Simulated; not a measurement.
Someone proposes this structure and relaxes it. BH3(CO), multiplicity 3.

```xyz
6

B     -0.5242    -0.0413    -0.1398
H     -1.0481    -0.4518     0.7603
H     -0.8262     1.0216    -0.4641
H     -0.5083    -0.7620    -1.0631
O      2.0274     0.1317     0.6282
C      0.8794     0.1018     0.2785
```
Charge 0, spin multiplicity 3.

Calculation: B3LYP (VWN5)/def2-TZVP, unrestricted.

After 55 energy evaluations the energy has fallen by 77.7 kcal/mol and it ends as separated CHBO + H2 (closest contact B1···H4 6.8 Å), SMILES B=C=O.[H][H]. Against the intended bonding: No longer counted as bonds: B1–H3 (1.15 → 7.18 Å), B1–H4 (1.17 → 6.85 Å). Newly counted as bonds: H3–H4 (1.91 → 0.74 Å). The end point (C1): no bound minimum reached, the pieces drift apart.

Final geometry:
```xyz
6

B      0.4382    -0.4873     2.3024
H     -0.6161    -0.7667     2.7115
H     -2.5008     0.7331    -4.1344
H     -1.7824     0.5428    -4.0947
O      2.7605     0.1298     1.4022
C      1.7006    -0.1516     1.8130
```

At this level the state lies 63.8 kcal/mol above the end found at multiplicity 1. At the end point <S²> = 2.01. On the way the run lingered on a plateau 25.0 kcal/mol above its end. Which piece holds the spin is not read from the run. Distances between the pieces and their soft modes are only loosely converged. Bonds are judged by distance (1.2 times the sum of covalent radii, 1.32 for bridging hydrogen, 1.5 where pieces are held stiffly; atoms across a flat four-ring of two O, N, S or halogen bridges, and doubly bridged s-block atoms, are not joined).
